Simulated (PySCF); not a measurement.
Several orderings of computed values.

Species are written as SMILES; each is one conformer at its optimised geometry, gas phase, non-relativistic unless stated; the electronic structure was computed with PySCF and density fitting.

Dipoles, sizes and rotational constants follow the conformer. The torsions of the flexible species, by atom-mapped SMILES:
- `[CH3:1][c:2]1[cH:3][cH:4][c:5]([Se:6][C:7]#[N:8])[cH:9][cH:10]1`: C4–C5–Se6–C7 -1°
- `[CH:1]#[C:2][B:3]([OH:4])[O:5][CH3:6]`: C2–B3–O5–C6 0°, H–O4–B3–C2 180°
- `[CH3:1][CH2:2][Si:3]([CH3:4])([CH3:5])[O:6][SiH:7]1[CH2:8][CH2:9]1`: C1–C2–Si3–C4 -64°, C2–Si3–O6–Si7 166°, Si3–O6–Si7–C8 14°
- `[CH3:1][CH2:2][O:3][C@H:4]([C:5]#[N:6])[CH2:7][CH3:8]`: C1–C2–O3–C4 -179°, C2–O3–C4–C5 -66°, O3–C4–C7–C8 -178°
- `[O:1]=[S:2](=[O:3])([OH:4])[C:5]([F:6])([F:7])[C:8]([F:9])([F:10])[F:11]`: O1–S2–C5–F6 162°, S2–C5–C8–F9 -72°, H–O4–S2–O1 -18°

The conformers of `CC(=O)OC1SCCS1` aren't listed.

(1) Rank by vertical ionisation energy, highest first (ΔSCF CAM-B3LYP/def2-SVPD at PBE0-D3(BJ)/def2-SVP geometries).
A. `C#CB(O)OC`
B. `Cc1ccc([Se]C#N)cc1`
C. `[H][Ge]([CH3])([CH3])[F]`
D. `[BH2-]1OC=CC=[O+]1`

(2) Give the two extremes of that set in kJ/mol.

(3) Rank by dipole moment, lowest first (CAM-B3LYP/def2-SVPD at PBE0-D3(BJ)/def2-SVP geometries).
A. `[Si](CC)(C)(C)O[SiH]1CC1`
B. `[H][Ge]([CH3])([CH3])[F]`
C. `Cc1ccc([Se]C#N)cc1`
D. `C#CB(O)OC`
E. `CCO[C@H](C#N)CC`

(4) Give the two extremes of that set in atomic units.

(5) Rank by static isotropic polarisability, highest first (CAM-B3LYP/def2-SVPD at PBE0-D3(BJ)/def2-SVP geometries).
A. `O=S(=O)(O)C(F)(F)C(F)(F)F`
B. `CC[Si](C)(C)O[SiH]1CC1`
C. `Cc1ccc([Se]C#N)cc1`
D. `CCO[C@H](C#N)CC`
E. `CC(=O)OC1SCCS1`
F. `[H][Ge]([CH3])([CH3])[F]`
G. `[BH2-]1OC=CC=[O+]1`

(6) By how much do the two ends of that ranking differ?

(7) Rank by electronic spatial extent ⟨r²⟩ about the centre of nuclear charge, highest first (CAM-B3LYP/def2-SVPD at PBE0-D3(BJ)/def2-SVP geometries).
A. `CCO[C@H](C#N)CC`
B. `c1cc([Se]C#N)ccc1C`
C. `C#CB(O)OC`
D. `O=S(=O)(O)C(F)(F)C(F)(F)F`
E. `[CH3][GeH]([CH3])[F]`
F. `[O+]1[BH2-]OC=CC=1`
G. `CC[Si](C)(C)O[SiH]1CC1`

(8) By how much do the two ends of that ranking differ?

(9) Rank by HOMO–LUMO gap, highest first (CAM-B3LYP/def2-SVPD at PBE0-D3(BJ)/def2-SVP geometries).
A. `[H][Ge]([CH3])([CH3])[F]`
B. `CC[Si](C)(C)O[SiH]1CC1`
C. `CCO[C@H](C#N)CC`
D. `S1CCSC1OC(C)=O`

(10) Rank by HOMO energy, lowest first (CAM-B3LYP/def2-SVPD at PBE0-D3(BJ)/def2-SVP geometries).
A. `CCO[C@H](C#N)CC`
B. `C1=CO[BH2-][O+]=C1`
C. `O=S(=O)(O)C(F)(F)C(F)(F)F`
D. `Cc1ccc([Se]C#N)cc1`
E. `[CH3][GeH]([CH3])[F]`
F. `CC(=O)OC1SCCS1`

(11) By how much do the two ends of that ranking differ?

## Answers

(1) C (11.04 eV), A (10.74 eV), D (9.17 eV), B (8.56 eV).

(2) `Cc1ccc([Se]C#N)cc1`: 826 kJ/mol; `[H][Ge]([CH3])([CH3])[F]`: 1065 kJ/mol.

(3) A (1.02 D), D (1.87 D), B (2.74 D), E (3.36 D), C (4.67 D).

(4) `CC[Si](C)(C)O[SiH]1CC1`: 0.40 au; `Cc1ccc([Se]C#N)cc1`: 1.84 au.

(5) C (124.3 au), B (122.3 au), E (103.8 au), D (81.4 au), A (59.7 au), G (57.7 au), F (55.2 au).

(6) By 69.1 au, between `Cc1ccc([Se]C#N)cc1` and `[H][Ge]([CH3])([CH3])[F]`.

(7) B (2380 bohr²), G (2209 bohr²), D (1521 bohr²), A (1299 bohr²), C (625 bohr²), E (475 bohr²), F (457 bohr²).

(8) By 1923 bohr², between `Cc1ccc([Se]C#N)cc1` and `[BH2-]1OC=CC=[O+]1`.

(9) A (11.24 eV), C (10.78 eV), B (8.97 eV), D (8.75 eV).

(10) C (-11.54 eV), E (-10.14 eV), A (-9.75 eV), B (-8.27 eV), F (-8.10 eV), D (-7.92 eV).

(11) By 3.62 eV, between `Cc1ccc([Se]C#N)cc1` and `O=S(=O)(O)C(F)(F)C(F)(F)F`.

Cost: 8 timed runs behind this (TDDFT CAM-B3LYP/def2-SVPD; inputs of 11 to 25 atoms) took 48 s to 8 min of wall time each (median 2 min), on 1 to 2 threads of AMD EPYC 7B13 or Intel Xeon at 2.5 GHz (where recorded). Some hosts were shared, so the times are rough.
